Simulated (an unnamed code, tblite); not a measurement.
Forces on Cu(tfac)(CO) (C6H4CuF3O3) at its PBE-D4/def2-SVP geometry. The state is a singlet with charge 0.

The xTB rows come from tblite. Single mean-field runs in def2-TZVP are fitted with def2-universal-jkfit.

GFN2-xTB (tblite), largest force 1.76 eV/Å:

```xyz
17
positions Å, forces eV/Å
Cu    0.089    2.323    0.046   -0.009   -0.241   -0.006
O     1.464    0.952    0.239   -0.537   -0.823   -0.093
C     1.243   -0.306    0.189   -0.040    0.640    0.002
C     2.454   -1.192    0.367    0.257   -0.170    0.042
C    -0.030   -0.904   -0.017   -0.359   -0.042   -0.057
C    -1.224   -0.184   -0.195    0.740    0.265    0.117
C    -2.505   -1.028   -0.409    0.270    0.136    0.047
F    -2.709   -1.860    0.641   -0.072    0.237   -0.507
F    -2.386   -1.800   -1.517   -0.218    0.208    0.475
F    -3.589   -0.256   -0.550    0.293   -0.472    0.032
O    -1.399    1.076   -0.206    0.403   -0.531    0.058
H     2.922   -0.977    1.349   -0.309   -0.112   -0.550
H     3.210   -0.936   -0.403   -0.467   -0.136    0.416
H     2.217   -2.270    0.303    0.064    0.667    0.025
H    -0.089   -2.000   -0.039    0.019    0.658    0.010
C     0.148    4.105    0.086    0.010    1.472    0.039
O     0.182    5.257    0.117   -0.043   -1.754   -0.048
```

PBE-D4/def2-TZVP (unnamed code), largest force 0.55 eV/Å:

```
Cu 0.024 -0.002 0.001
O -0.038 0.004 -0.004
C -0.190 -0.193 -0.036
C 0.179 -0.048 0.030
C -0.036 0.021 -0.004
C 0.376 -0.078 0.058
C 0.217 0.193 0.041
F -0.078 -0.138 0.147
F -0.029 -0.129 -0.174
F -0.166 0.035 -0.023
O 0.042 -0.041 0.006
H -0.136 -0.063 -0.244
H -0.207 -0.074 0.184
H 0.037 0.293 0.013
H 0.017 0.319 0.006
C -0.004 0.451 0.017
O -0.008 -0.552 -0.018
```

PBE0-D4/def2-TZVP (unnamed code), largest force 2.81 eV/Å:

```
Cu 0.020 -0.256 -0.004
O -0.263 -1.102 -0.053
C -0.090 0.626 -0.009
C 0.181 -0.051 0.031
C -0.158 0.088 -0.022
C 0.429 0.657 0.075
C -0.223 -0.142 -0.035
F 0.041 0.456 -0.634
F -0.149 0.421 0.639
F 0.611 -0.562 0.077
O 0.173 -1.188 0.012
H -0.270 -0.094 -0.462
H -0.403 -0.115 0.346
H 0.078 0.536 0.025
H 0.028 0.592 0.011
C 0.065 2.806 0.079
O -0.070 -2.671 -0.075
```

Wall time of the runs with 17 atoms in the input: PBE0-D4/def2-TZVP single point in the unnamed code, 12 s on one NVIDIA H100 GPU, with 2 threads; PBE-D4/def2-TZVP single point in the unnamed code, 15 s on one NVIDIA H100 GPU, with 2 threads. They ran on 2 threads of AMD EPYC 7R13, plus one NVIDIA H100 GPU. The hosts and some GPUs were shared with other jobs. The unnamed code was a development build.
